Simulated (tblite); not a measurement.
Parent: `[O:1]=[CH:2][C:3]([SiH3:4])([SiH3:5])[SiH3:6]`, C2H10OSi3.

The geometries are computed with GFN2-xTB (gas phase). One conformer each, not checked by frequencies here.

```json
{"coordinate of the parent": "O1=C2", "value": "1.213 Å"}
{"coordinate of the parent": "C2–C3", "value": "1.454 Å"}
{"coordinate of the parent": "C3–Si4", "value": "1.909 Å"}
{"coordinate of the parent": "C3–Si5", "value": "1.922 Å"}
{"coordinate of the parent": "C3–Si6", "value": "1.909 Å"}
{"coordinate of the parent": "O1–C2–C3", "value": "122.1°"}
{"coordinate of the parent": "C2–C3–Si4", "value": "108.2°"}
{"coordinate of the parent": "C2–C3–Si5", "value": "102.1°"}
{"coordinate of the parent": "C2–C3–Si6", "value": "108.5°"}
{"coordinate of the parent": "Si4–C3–Si5", "value": "113.6°"}
{"coordinate of the parent": "Si4–C3–Si6", "value": "110.6°"}
{"coordinate of the parent": "Si5–C3–Si6", "value": "113.3°"}
```

How does the shared frame change in `[O:1]=[CH:2][C:3]([SiH3:4])([SiH3:5])[SiH2:6][CH2:7][SiH3:8]` with O1–C2–C3–Si4 -2°, C2–C3–Si6–C7 67°, C3–Si6–C7–Si8 178°, C3H14OSi4? Atoms pair as O1 = O1, C2 = C2, C3 = C3, Si4 = Si6, Si5 = Si4, Si6 = Si5 (parent first).

```json
{"parent": "O1=C2", "relative": "O1=C2", "value in the relative": "1.214 Å", "change": "+0.001"}
{"parent": "C2–C3", "relative": "C2–C3", "value in the relative": "1.452 Å", "change": "-0.002"}
{"parent": "C3–Si4", "relative": "C3–Si6", "value in the relative": "1.917 Å", "change": "+0.008"}
{"parent": "C3–Si5", "relative": "C3–Si4", "value in the relative": "1.920 Å", "change": "-0.002"}
{"parent": "C3–Si6", "relative": "C3–Si5", "value in the relative": "1.905 Å", "change": "-0.004"}
{"parent": "O1–C2–C3", "relative": "O1–C2–C3", "value in the relative": "122.0°", "change": "-0.1"}
{"parent": "C2–C3–Si4", "relative": "C2–C3–Si6", "value in the relative": "108.6°", "change": "+0.4"}
{"parent": "C2–C3–Si5", "relative": "C2–C3–Si4", "value in the relative": "101.7°", "change": "-0.4"}
{"parent": "C2–C3–Si6", "relative": "C2–C3–Si5", "value in the relative": "109.3°", "change": "+0.8"}
{"parent": "Si4–C3–Si5", "relative": "Si6–C3–Si4", "value in the relative": "111.6°", "change": "-2.0"}
{"parent": "Si4–C3–Si6", "relative": "Si6–C3–Si5", "value in the relative": "111.1°", "change": "+0.5"}
{"parent": "Si5–C3–Si6", "relative": "Si4–C3–Si5", "value in the relative": "114.0°", "change": "+0.7"}
```

Of the parent's bonds, C3–Si4 changes most (+0.008 Å). Bonds of the relative outside the shared frame: Si6–C7 1.895, C7–Si8 1.899 Å.

Time and hardware: of two timed runs behind this (GFN2-xTB geometry optimisation; inputs of 16 to 22 atoms), the shorter needed 1.1 s of wall time and the longer 4.6 s, on one thread of Arm Neoverse N1 or Intel Xeon Platinum 8488C. The hosts were shared, so the times are rough.
